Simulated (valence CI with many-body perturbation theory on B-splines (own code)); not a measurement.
## Lr XCVII: electric-dipole lines

Computed by configuration interaction combined with many-body perturbation theory (CI+MBPT): five valence electrons over a frozen Dirac-Fock core [He], radial functions for each j: 11 s, 11 p, 10 d, 8 f, 5 g, 2 h, with the one-electron correlation potential Σ1 (screened to all orders), the two-electron term Σ2, the three-electron term Σ3, Breit, model QED; selected single and double excitations, second order for the rest, scaled by the run's own slope (own B-spline code, finite nucleus).

The last digits are not significant, and no measured levels were compared; by estimate large intervals hold to a few tenths of a per cent, small ones and those within an open d or f shell to about a per cent. Among the levels kept, up to 7000 cm⁻¹ of a level comes from second order outside the variational space, and about a tenth of that is noise between levels of different J, which matters for small intervals.

Lines 1 to 50 of 600 in falling wavelength, among levels below 2280.3 Ry, chosen from the strongest by gf and those to the six lowest levels. Wavelengths and rates use the calculated energies. Electric multipoles are in the length gauge, E1 and E2 with the static RPA response of the core. Weak lines are less certain than strong ones. Lines between different terms over intervals too small for the method are left out, as are lines whose strength nearly cancels. The highest levels of a list are the least certain.

Levels are named by their leading jj configuration (3d3/2^4 stands for four electrons in 3d with j = 3/2), which in mixed levels can hold well under half, so a name can repeat and another be missing. Letters in brackets count levels of one name in rising energy.

| λ vac (Å) | Upper | Lower | A (s⁻¹) | S (a.u.) |
| --- | --- | --- | --- | --- |
| 1228 | (2s^2 2p1/2^2 6h11/2) J=11/2 | (2s^2 2p1/2^2 6g9/2) J=9/2 | 4.67e+07 | 5.12e-01 |
| 932.8 | (2s^2 2p1/2^2 6d3/2) J=3/2 | (2s^2 2p1/2^2 6p3/2) J=3/2 | 4.22e+07 | 6.77e-02 |
| 807.5 | (2s^2 2p1/2^2 6h9/2) J=9/2 | (2s^2 2p1/2^2 6g7/2) J=7/2 | 1.60e+08 | 4.16e-01 |
| 769.6 | (2s^2 2p1/2^2 6g9/2) J=9/2 | (2s^2 2p1/2^2 6f7/2) J=7/2 | 3.36e+08 | 7.55e-01 |
| 626.9 | (2s^2 2p1/2^2 6p1/2) J=1/2 | (2s^2 2p1/2^2 6s) J=1/2 | 6.62e+08 | 1.61e-01 |
| 531.1 | (2s^2 2p1/2^2 5d3/2) J=3/2 | (2s^2 2p1/2^2 5p3/2) J=3/2 | 1.03e+08 | 3.04e-02 |
| 455.6 | (2s^2 2p1/2^2 6g7/2) J=7/2 | (2s^2 2p1/2^2 6f5/2) J=5/2 | 1.56e+09 | 5.81e-01 |
| 453.1 | (2s^2 2p1/2^2 5g9/2) J=9/2 | (2s^2 2p1/2^2 5f7/2) J=7/2 | 5.14e+08 | 2.36e-01 |
| 379.9 | (2s^2 2p1/2^2 6f7/2) J=7/2 | (2s^2 2p1/2^2 6d5/2) J=5/2 | 3.61e+09 | 7.81e-01 |
| 353.6 | (2s^2 2p1/2^2 5p1/2) J=1/2 | (2s^2 2p1/2^2 5s) J=1/2 | 1.68e+09 | 7.34e-02 |
| 267.9 | (2s^2 2p1/2^2 5g7/2) J=7/2 | (2s^2 2p1/2^2 5f5/2) J=5/2 | 2.39e+09 | 1.81e-01 |
| 242.8 | (2s^2 2p1/2^2 4d3/2) J=3/2 | (2s^2 2p1/2^2 4p3/2) J=3/2 | 3.84e+08 | 1.09e-02 |
| 219.4 | (2s^2 2p1/2^2 5f7/2) J=7/2 | (2s^2 2p1/2^2 5d5/2) J=5/2 | 7.70e+09 | 3.21e-01 |
| 189.4 | (2s^2 2p1/2^2 6f5/2) J=5/2 | (2s^2 2p1/2^2 6d3/2) J=3/2 | 2.70e+10 | 5.43e-01 |
| 183.1 | (2s^2 2p1/2^2 4p1/2) J=1/2 | (2s^2 2p1/2^2 4s) J=1/2 | 4.14e+09 | 2.51e-02 |
| 170.9 | (2s^2 2p1/2^2 6d5/2) J=5/2 | (2s^2 2p1/2^2 6p3/2) J=3/2 | 4.28e+10 | 6.32e-01 |
| 113.8 | (2s^2 2p1/2^2 4f7/2) J=7/2 | (2s^2 2p1/2^2 4d5/2) J=5/2 | 1.53e+10 | 8.93e-02 |
| 108.9 | (2s^2 2p1/2^2 5f5/2) J=5/2 | (2s^2 2p1/2^2 5d3/2) J=3/2 | 5.84e+10 | 2.23e-01 |
| 98.42 | (2s^2 2p1/2^2 5d5/2) J=5/2 | (2s^2 2p1/2^2 5p3/2) J=3/2 | 1.02e+11 | 2.87e-01 |
| 94.25 | (2s^2 2p1/2^2 3d3/2) J=3/2 | (2s^2 2p1/2^2 3p3/2) J=3/2 | 1.48e+09 | 2.45e-03 |
| 87.62 | (2s 2p1/2^2 2p3/2 3p1/2) J=5/2 | (2s 2p1/2^2 2p3/2 3s) J=3/2 [a] | 5.33e+09 | 1.06e-02 |
| 84.84 | (2s 2p1/2^2 2p3/2 3p1/2) J=3/2 [a] | (2s 2p1/2^2 2p3/2 3s) J=3/2 [a] | 2.17e+09 | 2.62e-03 |
| 84.80 | (2s 2p1/2^2 2p3/2 3d3/2) J=5/2 [b] | (2s 2p1/2^2 2p3/2 3p3/2) J=5/2 [b] | 1.70e+09 | 3.06e-03 |
| 79.95 | (2s 2p1/2^2 2p3/2 3p1/2) J=1/2 | (2s 2p1/2^2 2p3/2 3s) J=3/2 [b] | 1.09e+10 | 5.50e-03 |
| 78.07 | (2s^2 2p1/2 2p3/2 3p1/2) J=5/2 | (2s^2 2p1/2 2p3/2 3s) J=3/2 [b] | 7.76e+09 | 1.09e-02 |
| 77.88 | (2s^2 2p1/2 2p3/2 3d3/2) J=7/2 | (2s^2 2p1/2 2p3/2 3p3/2) J=7/2 | 2.16e+09 | 4.03e-03 |
| 77.87 | (2s 2p1/2^2 2p3/2 3p1/2) J=3/2 [b] | (2s 2p1/2^2 2p3/2 3s) J=3/2 [b] | 8.07e+09 | 7.52e-03 |
| 76.22 | (2s^2 2p1/2 2p3/2 3p1/2) J=3/2 [a] | (2s^2 2p1/2 2p3/2 3s) J=1/2 | 4.99e+09 | 4.36e-03 |
| 75.44 | (2s^2 2p1/2 2p3/2 3p1/2) J=3/2 [a] | (2s^2 2p1/2 2p3/2 3s) J=5/2 | 4.04e+09 | 3.43e-03 |
| 73.70 | (2s 2p1/2^2 2p3/2 3d3/2) J=7/2 | (2s 2p1/2^2 2p3/2 3p3/2) J=7/2 | 2.64e+09 | 4.17e-03 |
| 72.07 | (2s^2 2p1/2 2p3/2 3p1/2) J=5/2 | (2s^2 2p1/2 2p3/2 3s) J=5/2 | 8.99e+09 | 9.97e-03 |
| 71.03 | (2s^2 2p1/2 2p3/2 3p1/2) J=1/2 | (2s^2 2p1/2 2p3/2 3s) J=3/2 [a] | 1.72e+10 | 6.07e-03 |
| 69.49 | (2s^2 2p1/2 2p3/2 3p1/2) J=3/2 [a] | (2s^2 2p1/2 2p3/2 3s) J=3/2 [a] | 9.27e+09 | 6.14e-03 |
| 69.06 | (2s 2p1/2^2 2p3/2 3p1/2) J=3/2 [b] | (2s 2p1/2^2 2p3/2 3s) J=1/2 | 1.02e+10 | 6.64e-03 |
| 68.39 | (2s^2 2p1/2^2 3p1/2) J=1/2 | (2s^2 2p1/2^2 3s) J=1/2 | 2.32e+10 | 7.33e-03 |
| 65.44 | (2s^2 2p1/2 2p3/2 3d3/2) J=5/2 [b] | (2s^2 2p1/2 2p3/2 3p3/2) J=5/2 [a] | 2.43e+09 | 2.02e-03 |
| 65.39 | (2s^2 2p3/2^2 3p1/2) J=5/2 | (2s^2 2p3/2^2 3s) J=3/2 | 1.41e+10 | 1.17e-02 |
| 64.90 | (2s^2 2p3/2^2 3p1/2) J=3/2 | (2s^2 2p3/2^2 3s) J=3/2 | 5.43e+09 | 2.93e-03 |
| 64.59 | (2s 2p1/2^2 2p3/2 3p1/2) J=5/2 | (2s 2p1/2^2 2p3/2 3s) J=5/2 | 1.36e+10 | 1.08e-02 |
| 63.07 | (2s 2p1/2^2 2p3/2 3p1/2) J=3/2 [a] | (2s 2p1/2^2 2p3/2 3s) J=5/2 | 2.41e+10 | 1.19e-02 |
| 59.59 | (2s^2 2p3/2^2 3p1/2) J=5/2 | (2s^2 2p3/2^2 3s) J=5/2 | 1.62e+10 | 1.01e-02 |
| 59.19 | (2s^2 2p3/2^2 3p1/2) J=3/2 | (2s^2 2p3/2^2 3s) J=5/2 | 2.83e+10 | 1.16e-02 |
| 57.06 | (2s^2 2p1/2^2 4f5/2) J=5/2 | (2s^2 2p1/2^2 4d3/2) J=3/2 | 1.13e+11 | 6.23e-02 |
| 50.17 | (2s^2 2p1/2^2 4d5/2) J=5/2 | (2s^2 2p1/2^2 4p3/2) J=3/2 | 2.78e+11 | 1.04e-01 |
| 49.39 | (2s^2 2p1/2 2p3/2 3p1/2) J=3/2 [b] | (2s^2 2p1/2 2p3/2 3s) J=3/2 [b] | 1.31e+10 | 3.13e-03 |
| 47.78 | (2s^2 2p1/2^2 6d3/2) J=3/2 | (2s^2 2p1/2^2 6p1/2) J=1/2 | 1.50e+12 | 3.24e-01 |
| 47.22 | (2s^2 2p1/2 2p3/2 3p1/2) J=3/2 [b] | (2s^2 2p1/2 2p3/2 3s) J=1/2 | 1.06e+10 | 2.21e-03 |
| 46.92 | (2s^2 2p1/2 2p3/2 3p1/2) J=3/2 [b] | (2s^2 2p1/2 2p3/2 3s) J=5/2 | 4.26e+10 | 8.69e-03 |
| 46.62 | (2s^2 2p1/2^2 6p3/2) J=3/2 | (2s^2 2p1/2^2 6s) J=1/2 | 1.65e+12 | 3.31e-01 |
| 44.55 | (2s^2 2p1/2 2p3/2 3p1/2) J=3/2 [b] | (2s^2 2p1/2 2p3/2 3s) J=3/2 [a] | 1.10e+10 | 1.91e-03 |

Timing: the run behind this needed 1.9 min on one thread of Arm Neoverse V1. The host was shared with other jobs.
